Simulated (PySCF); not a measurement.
## Finite-field polarisability of Sr⁺ (strontium, charge +1)

[Kr] 5s1, 2S determinant. Computed with PySCF 2.14 in def2-QZVPPD with the def2 core potential (28 electrons), with a scalar-relativistic core potential. Frozen: nothing. Energy changes in a uniform field (μhartree):

```
axis  F (au)        HF       MP2      CCSD   CCSD(T)
   x  0.0013  -102.137   -71.843   -80.583   -78.450
   x  0.0026  -408.758  -287.727  -322.551  -314.028
```

Task: Derive α along x at CCSD(T) from the two fields.

Result: With ΔE = −αF²/2 − γF⁴/24, α = −(16 ΔE(F) − ΔE(2F))/(6F²) = 92.82 bohr³.

Task: And the mean polarisability at each level?

Result: HF 120.9, MP2 84.99, CCSD 95.34, CCSD(T) 92.82 bohr³.
